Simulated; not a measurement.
A nudged elastic band was laid between two geometries of C2H5ClGa + H2 (11 atoms, charge 0, multiplicity 2).

All numbers below come from UKS PBE/def2-SVP.

```json
{
 "movable images": "5",
 "climbing image": "yes",
 "spring": "5.0 eV/Å²",
 "optimiser": "quadratic models (default)",
 "start path": "through a guess of the saddle point",
 "force threshold": "0.05 eV/Å",
 "iteration limit": "60",
 "end points": "relaxed"
}
```

Image 0:

```xyz
11
Properties=species:S:1:pos:R:3
Ga -0.037 0.311 -0.306
H -0.670 0.297 2.918
C 1.825 0.085 -1.154
H 1.891 -1.016 -1.296
H 1.687 0.546 -2.156
C 2.999 0.665 -0.378
H 3.957 0.501 -0.919
H 2.898 1.759 -0.224
H 3.108 0.200 0.623
Cl -1.663 -0.554 -1.541
H -0.754 0.154 3.670
```

Image 6:

```xyz
11
Properties=species:S:1:pos:R:3
Ga -0.100 0.315 -0.386
H -0.528 0.259 2.894
C 1.802 0.042 -1.124
H 1.882 -1.066 -1.176
H 1.715 0.422 -2.164
C 2.930 0.688 -0.332
H 3.918 0.483 -0.799
H 2.822 1.791 -0.278
H 2.979 0.311 0.709
Cl -1.682 -0.412 -1.758
H -0.495 0.114 3.650
```

Task: What changes between the two ends?

Result: No bond is made or broken.

Task: What energy profile does the band end with?

Result: The run converged. The highest image is number 6 of 0 to 6, 0.0 kcal/mol above the ends, which have the same energy within 2 meV. The highest image is an end point: on this band no image between the ends rises above it.

```
image  path coordinate (Å)  energy (kcal/mol)
    0                 0.00                0.0
    1                 0.40                0.0
    2                 0.81                0.0
    3                 1.21                0.0
    4                 1.74                0.0
    5                 2.28                0.0
    6                 2.81                0.0
```

The band took 22 iterations and about 12 core-minutes.

The run took 3.2 min on 4 threads of Arm Neoverse V2 (shared host), peak memory 0.2 GiB.
